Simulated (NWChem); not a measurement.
```json
[
 {"": "A", "SMILES": "[NH2][In]([F])[Cl]", "formula": "InNH2ClF", "geometry optimised at": "PBE0/def2-SVP"},
 {"": "B", "SMILES": "[F][Mg][CH3]", "formula": "CH3FMg", "geometry optimised at": "PBE0/def2-SVP"},
 {"": "C", "SMILES": "[NH3]->[Au][OH]", "formula": "AuNH4O", "geometry optimised at": "PBE0/def2-SVP"},
 {"": "D", "SMILES": "F[Te]S", "formula": "HTeSF", "geometry optimised at": "PBE-D3(BJ)/def2-SVP"}
]
```

Rank by static isotropic polarisability, lowest first, as NWChem gives it at PBE/def2-SVPD; def2 core potentials past Kr. Flexible species stand in one conformer each, which need not be the lowest.

B (40.3 bohr³), C (53.4 bohr³), A (60.4 bohr³), D (66.1 bohr³)
